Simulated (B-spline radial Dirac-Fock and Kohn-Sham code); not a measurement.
## Relativistic shifts of the levels of Ac¹⁴⁺

System: the Ac¹⁴⁺ ion, [Xe] 4f14 5d7.

Both columns are ΔSCF binding energies of the configuration average from a radial atomic solver: non-relativistic Hartree-Fock with a point nucleus, and Dirac-Fock with a finite nucleus and the Coulomb interaction alone, averaged over the two j levels with weights 2j+1.

```
shell  Hartree-Fock (eV)  Dirac-Fock (eV)  shift (eV)  shift (%)
   1s            94571.1         107665.3   +13094.21     +13.85
   2s            16607.2          20197.3    +3590.10     +21.62
   2p            16029.9          17261.2    +1231.34      +7.68
   3s             4361.5           5280.7     +919.17     +21.07
   3p             4082.1           4434.5     +352.38      +8.63
   4s             1282.1           1529.0     +246.92     +19.26
   4p             1153.8           1244.4      +90.64      +7.86
   4f              588.8            559.2      -29.55      -5.02
   5s              453.5            514.6      +61.16     +13.49
   5p              400.7            421.2      +20.45      +5.10
   5d              311.1            308.1       -3.00      -0.97
```

Relativity binds 1s, 2s, 2p, 3s, 3p, 4s, 4p, 5s, 5p more strongly, among those listed most of all 2s in relative terms, and 4f, 5d more weakly, because the contracted s and p shells screen the nucleus better.

Values without a named source are computed, but for edge energies of neutral atoms, which are taken from tables.
